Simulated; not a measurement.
Lr4+, 99 electrons, occupied as [Xe] 4f14 5d10 5f13 6s1 6p6 7s1 (not the ground configuration). Method: Dirac Kohn-Sham, PBE, spin-unpolarised, spherical densities, finite nucleus; open shells fill j = l - 1/2 first; Fermi nuclear charge, rms radius 5.95 fm (estimated from 0.836 A^(1/3) + 0.57 fm); computed with a radial shooting solver on a logarithmic mesh with Libxc functionals.

Radial electron density D(r) = 4 pi r^2 rho(r):

```
   r/bohr * D(r) (the largest magnitude, 205, reaches the edge; | marks zero)
 0.001949 |                      *
 0.002269 |                          *
 0.002663 |                              *
   0.0031 |                                 *
 0.003609 |                                     *
 0.004201 |                                        *
  0.00493 |                                           *
  0.00574 |                                             *
 0.006682 |                                             *
 0.007779 |                                             *
 0.009129 |                                            *
  0.01063 |                                          *
  0.01237 |                                        *
   0.0144 |                                       *
  0.01677 |                                       *
  0.01968 |                                         *
  0.02291 |                                             *
  0.02667 |                                                 *
  0.03104 |                                                     *
  0.03643 |                                                      *
  0.04241 |                                                    *
  0.04937 |                                                *
  0.05748 |                                             *
  0.06745 |                                             *
  0.07853 |                                                *
  0.09142 |                                                     *
   0.1064 |                                                      *
   0.1249 |                                                *
   0.1454 |                                        *
   0.1693 |                                   *
    0.197 |                                     *
   0.2312 |                                        *
   0.2692 |                                       *
   0.3134 |                               *
   0.3648 |                      *
   0.4247 |                *
   0.4984 |              *
   0.5802 |              *
   0.6755 |             *
   0.7864 |          *
   0.9228 |       *
    1.074 |     *
    1.251 |   *
    1.456 |  *
    1.709 | *
    1.989 |*
    2.316 *
    2.696 *
    3.163 *
    3.683 *
    4.287 *
    4.991 *
    5.857 *
    6.819 *
```

D(r) has 5 maxima, at r = 0.00695, 0.0356, 0.101, 0.243, 0.553 bohr, and minima at 0.0154, 0.0623, 0.175, 0.498 bohr, inside which lie 2.16, 10.72, 30.23, 63.93 electrons.

Timing: the calculation behind this took 0.26 s (wall time) on one thread of Arm Neoverse N1. The host was shared, so the time is rough.
